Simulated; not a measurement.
Q: The mean radii <r> (bohr) of the occupied orbitals of an atom or ion are listed with their occupations. Method: scalar-relativistic Kohn-Sham, PBE, spin-polarised, spherical densities, finite nucleus; Fermi nuclear charge, rms radius of each element as measured or else 0.836 A^(1/3) + 0.57 fm; computed with a radial shooting solver on a logarithmic mesh with Libxc functionals.

orbital  occ.      <r>
1s down     1  0.01457
1s up       1  0.01457
2s up       1  0.06119
2s down     1  0.06119
2p up       3  0.05637
2p down     3  0.05637
3s up       1   0.1576
3s down     1   0.1576
3p up       3   0.1608
3p down     3   0.1608
3d up       5   0.1459
3d down     5   0.1459
4s up       1   0.3399
4s down     1   0.3400
4p up       3   0.3623
4p down     3   0.3623
4d up       5   0.3730
4d down     5   0.3732
4f up       7   0.3643
4f down     6   0.3646

Name the element and its charge. Open shells, if any, are filled with parallel spins first.

A: Z = 88, radium, charge +29: Ra29+ in [Kr] 4d10 4f13. The 1s radius gives Z: for a bare nucleus <r> = (2 gamma + 1)/(2Z) with gamma = sqrt(1 - (Z/c)^2), 0.01439 bohr for Z = 88, and screening makes it slightly larger (0.01457 here). The occupations add up to 59, and the charge is Z minus that.

Run time: the run behind this took 0.21 s of wall time on one thread (processor not recorded).
